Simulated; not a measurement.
Geometry optimisation, RKS PBE/cc-pVDZ.

Input file:

```yaml
crystal:
  periodic: [false, false, false]
  atoms:
    - { symbol: C, position_ang: [-2.53671, -1.50754, -0.12224] }
    - { symbol: Si, position_ang: [-1.05012, -0.67894, -0.00288] }
    - { symbol: Al, position_ang: [1.0874, 0.22356, 0.55925] }
    - { symbol: O, position_ang: [1.69335, 1.42637, -0.3942] }
    - { symbol: H, position_ang: [-3.33688, -1.44903, -0.8407] }
    - { symbol: H, position_ang: [2.06939, -0.1266, 1.72682] }
    - { symbol: H, position_ang: [2.07356, 2.11218, -0.92604] }
basis:
  gaussian: { orbitals: cc-pVDZ }
hamiltonian:
  xc: pbe
relax:
  f_tol: 0.02
  max_steps: 50
output:
  orbitals: {}
```

Command:

```bash
$ dft run input.yaml --threads 1 --pin off --max-ram 2048MiB --backend cpu --events-out ev --progress --plain --runs-dir out
```

Task: Where does it end, and by what steps?

Result: The run converged. After 24 steps the energy has fallen by 2.066 eV; H5 moved furthest, 2.03 Å. Joined: C1–Al3.

```
step  energy less start (eV)  largest force component (eV/Å)  accepted
   0                  0.0000                           2.226       yes
   1                 -0.2261                           0.783       yes
   2                 -0.3150                           0.911       yes
   3                 -0.3759                           1.016       yes
   4                 -0.4430                           0.593       yes
   5                 -0.4862                           0.504       yes
   6                 -0.5236                           0.447       yes
   7                 -0.5556                           0.506       yes
   8                 -0.5752                           0.832       yes
   9                 -0.6592                           0.584       yes
  10                 -0.7725                           0.671       yes
  11                 -0.9218                           0.707       yes
  12                 -1.1269                           0.636       yes
  13                 -1.3669                           0.525       yes
  14                 -1.6073                           0.589       yes
  15                 -1.7694                           1.166       yes
  16                 -1.8379                           0.429       yes
  17                 -1.9834                           0.431       yes
  18                 -1.8518                           2.915        no
  19                 -2.0204                           0.360       yes
  20                 -2.0519                           0.203       yes
  21                 -2.0614                           0.473       yes
  22                 -2.0661                           0.066       yes
  23                 -2.0659                           0.081        no
  24                 -2.0664                           0.007       yes
```

```xyz
7
Properties=species:S:1:pos:R:3
C -1.315 -0.635 -0.235
Si -1.387 0.460 -1.538
Al 0.473 -0.145 0.512
O 1.585 1.075 -0.075
H -1.727 -1.443 0.391
H 0.987 -0.935 1.799
H 1.384 1.622 -0.854
```

Whether the end is a true minimum wasn't checked by a vibrational analysis.

Time of the run: 38 s on 1 thread of Intel(R) Xeon(R) 6975P-C (Granite Rapids), with other jobs on the host, peak memory 0.16 GiB.
